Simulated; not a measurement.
Values are calculated unless marked as measured or tabulated.
Pr3+, 56 electrons, occupied as [Xe] 4f2.

Level of theory: scalar-relativistic Kohn-Sham, TASK exchange with Perdew-Wang LDA correlation, spin-polarised, spherical densities, finite nucleus; open shells are filled with parallel spins first (spin-orbit coupling, left out, can overturn this in heavy ions); meta-GGA in the generalised Kohn-Sham scheme; Fermi nuclear charge, rms radius 4.8919 fm (a radial shooting solver on a logarithmic mesh with Libxc functionals).

Energy parts (hartree):
total: -9234.9477
kinetic: 9806.6373
electron-nucleus: -22343.9893
Hartree: 3515.9111
exchange-correlation: -213.5069

Orbitals (lengths in bohr, moments of r in powers of bohr; r(max) is where P^2 peaks):
1s up: occ. 1; eigenvalue (hartree) -1540.292; <1/r> 64.65; <r^4> 1.652e-06; r(max) 0.01542; <r^2> 0.0007909
1s down: occ. 1; eigenvalue (hartree) -1540.292; <1/r> 64.65; <r^4> 1.652e-06; r(max) 0.01542; <r^2> 0.0007909
2s up: occ. 1; eigenvalue (hartree) -249.7039; <1/r> 14.93; <r^4> 0.0002712; r(max) 0.08729; <r^2> 0.01256
2s down: occ. 1; eigenvalue (hartree) -249.7042; <1/r> 14.93; <r^4> 0.0002712; r(max) 0.08729; <r^2> 0.01256
2p up: occ. 3; eigenvalue (hartree) -223.5017; <1/r> 14.10; <r^4> 0.0001991; r(max) 0.07029; <r^2> 0.01003
2p down: occ. 3; eigenvalue (hartree) -223.5019; <1/r> 14.10; <r^4> 0.0001991; r(max) 0.07029; <r^2> 0.01003
3s up: occ. 1; eigenvalue (hartree) -55.10800; <1/r> 5.439; <r^4> 0.01092; r(max) 0.2492; <r^2> 0.08488
3s down: occ. 1; eigenvalue (hartree) -55.07695; <1/r> 5.441; <r^4> 0.01090; r(max) 0.2491; <r^2> 0.08481
3p up: occ. 3; eigenvalue (hartree) -46.77591; <1/r> 5.142; <r^4> 0.01141; r(max) 0.2439; <r^2> 0.08489
3p down: occ. 3; eigenvalue (hartree) -46.74459; <1/r> 5.145; <r^4> 0.01139; r(max) 0.2439; <r^2> 0.08481
3d up: occ. 5; eigenvalue (hartree) -35.04224; <1/r> 4.873; <r^4> 0.009410; r(max) 0.2006; <r^2> 0.07229
3d down: occ. 5; eigenvalue (hartree) -35.01762; <1/r> 4.875; <r^4> 0.009380; r(max) 0.2005; <r^2> 0.07218
4s up: occ. 1; eigenvalue (hartree) -12.03597; <1/r> 2.267; <r^4> 0.2807; r(max) 0.5796; <r^2> 0.4387
4s down: occ. 1; eigenvalue (hartree) -11.95196; <1/r> 2.267; <r^4> 0.2805; r(max) 0.5795; <r^2> 0.4385
4p up: occ. 3; eigenvalue (hartree) -9.28455; <1/r> 2.092; <r^4> 0.3675; r(max) 0.6048; <r^2> 0.4948
4p down: occ. 3; eigenvalue (hartree) -9.19898; <1/r> 2.092; <r^4> 0.3673; r(max) 0.6045; <r^2> 0.4945
4d up: occ. 5; eigenvalue (hartree) -5.31872; <1/r> 1.829; <r^4> 0.6078; r(max) 0.6349; <r^2> 0.6093
4d down: occ. 5; eigenvalue (hartree) -5.22967; <1/r> 1.830; <r^4> 0.6099; r(max) 0.6345; <r^2> 0.6096
4f up: occ. 2; eigenvalue (hartree) -1.09487; <1/r> 1.304; <r^4> 3.730; r(max) 0.6740; <r^2> 1.250
5s up: occ. 1; eigenvalue (hartree) -2.52265; <1/r> 0.9039; <r^4> 8.563; r(max) 1.338; <r^2> 2.429
5s down: occ. 1; eigenvalue (hartree) -2.46159; <1/r> 0.8945; <r^4> 8.911; r(max) 1.346; <r^2> 2.473
5p up: occ. 3; eigenvalue (hartree) -1.79360; <1/r> 0.7900; <r^4> 14.13; r(max) 1.493; <r^2> 3.098
5p down: occ. 3; eigenvalue (hartree) -1.74708; <1/r> 0.7780; <r^4> 14.91; r(max) 1.506; <r^2> 3.177

The highest occupied level is 4f up at -29.793 eV. The spin density at the nucleus is 0.511 e/bohr^3 (1s -0.011, 2s -0.090, 3s -4.537, 4s 0.000, 5s 5.149). Summed over all electrons, <r^2> = 37.65 bohr^2, which gives a Langevin (diamagnetic) susceptibility term of -29.8 x 10^-6 cm^3/mol. For comparison, the ionisation energy in NIST's Atomic Spectra Database is 38.98 eV (semi-empirical). In exact Kohn-Sham theory the highest level is minus the ionisation energy, but local and semilocal functionals leave it too shallow, through self-interaction and a potential that decays too fast; potentials with the right tail come closer. The electron density at the nucleus is 4.346e+05 e/bohr^3 (large components only). The density falls to 0.001 e/bohr^3 at r = 3.39 bohr.

Empty levels of this run are not shown, since the potential may be unsettled where no density lies.

The run behind this took 0.36 s (wall time) on one thread (processor not recorded).
